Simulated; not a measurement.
Ru3(CO)12 D3h (Ru₃C₁₂O₁₂) was relaxed with PBE-D4 (def2-SVP) in these states: charge +1 doublet, neutral singlet. The geometries follow in no particular order.

In the def2 sets Ru takes a core potential; there is no spin–orbit coupling. Single mean-field runs in def2-SVP are fitted with def2-universal-jkfit.

A:

Cartesian coordinates in Å:
```
Ru -0.371 0.600 -1.494
C 0.860 2.077 -1.177
O 1.546 3.002 -1.136
C 0.525 0.265 -3.152
O 1.063 0.078 -4.154
C -1.716 1.882 -1.958
O -2.516 2.659 -2.247
C -1.638 -0.816 -1.949
O -2.403 -1.575 -2.355
Ru -0.971 0.563 1.278
C -2.405 1.672 1.873
O -3.270 2.339 2.237
C -0.652 -0.186 3.003
O -0.467 -0.642 4.044
C 0.316 2.004 1.588
O 1.012 2.872 1.886
C -2.220 -0.860 0.804
O -3.014 -1.679 0.649
Ru 1.306 -1.091 0.049
C 2.680 -2.042 -0.873
O 3.510 -2.619 -1.424
C 0.004 -2.481 -0.380
O -0.669 -3.392 -0.592
C 1.704 -1.879 1.738
O 1.942 -2.361 2.757
C 2.519 0.408 0.379
O 3.323 1.201 0.606
```

B:

```xyz
27

Ru   -0.933    1.306   -0.441
C    -2.472    0.409    0.329
O    -3.474    0.001    0.744
C    -1.310    2.874    0.565
O    -1.553    3.838    1.158
C    -1.875    1.580   -2.069
O    -2.456    1.770   -3.053
C     0.655    2.135   -1.189
O     1.507    2.751   -1.674
Ru    0.194   -1.276   -1.050
C    -0.536   -1.487   -2.792
O    -0.970   -1.639   -3.856
C     1.200   -2.868   -0.790
O     1.806   -3.846   -0.654
C    -1.374   -2.107   -0.263
O    -2.285   -2.720    0.103
C     1.752   -0.380   -1.782
O     2.694    0.030   -2.316
Ru    0.738   -0.029    1.491
C     0.675    1.289    2.860
O     0.652    2.077    3.709
C     2.283    0.835    0.693
O     3.268    1.344    0.362
C     1.846   -1.387    2.227
O     2.524   -2.201    2.696
C    -0.844   -0.891    2.212
O    -1.712   -1.405    2.780
```

**Question.** Judge from the bond lengths which geometry belongs to which state (an estimate).

**Answer.** A is the charge +1 doublet (Ru10–Ru19 3.071 Å, Ru1–Ru10 2.837 Å, Ru1–Ru19 2.838 Å); B is the neutral singlet (Ru10–Ru19 2.883 Å, Ru1–Ru10 2.882 Å, Ru1–Ru19 2.882 Å).

Of two timed runs behind this (PBE-D4/def2-SVP relaxation; inputs of 27 atoms), the shorter took 22 s of wall time and the longer 2.9 min, on one NVIDIA H100 GPU, with 2 threads of AMD EPYC 7R13. Launch command: `dft run in.yaml --threads 2 --pin off --events-out ev --progress --plain --max-ram 32768MiB --backend cuda --devices 0, --max-vram 18GiB`. The hosts and some GPUs were shared, and the program was a development build.
